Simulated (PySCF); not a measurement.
Isomers of CH3B3. Gas-phase values, no solvent. One relaxed conformer stands for each flexible species; it need not be the lowest. Strings in code marks are SMILES. All members: neutral, multiplicity 1. Level: PBE0-D3(BJ)/def2-TZVP (PySCF). Delta-SCF ions had no search for a lower state.  The removal energy is E(N − 1 electrons) − E(N electrons) at the parent's geometry; ε(HOMO) is measured against the vacuum level.

```csv
species,−ε(HOMO) (eV),vertical ionisation energy (Delta-SCF) (eV)
`B=BB=C` (B–B–B–C torsion 15°),6.13,7.95
`B1B2CB12`,6.72,8.90
`CB1B=B1`,7.11,9.29
`B=C=BB` (C–B–B–H torsion 46°),7.45,9.48
`B1B2BC12`,7.86,withheld
`BB1B=C1` (H–B–B–C torsion 91°),8.08,10.30
```

### Question
Fit vertical ionisation energy (Delta-SCF) = a + b·x to the 5 complete rows by least squares, with x = −ε(HOMO) in eV. Give a, b and the rms residual, and predict the withheld value.

### Answer
Means of the 5 rows: x̄ = 7.098, ȳ = 9.184 eV. Σ(x − x̄)² = 2.1683 and Σ(x − x̄)(y − ȳ) = 2.5032, so b = 1.154 and a = ȳ − b·x̄ = 0.993 eV. The rms residual is 0.107 eV. At x = 7.86 the line gives 10.06 eV. The run for `B1B2BC12` gave 10.17 eV, so the line is off by 0.11 eV, within twice the rms residual.

Codes: PySCF.
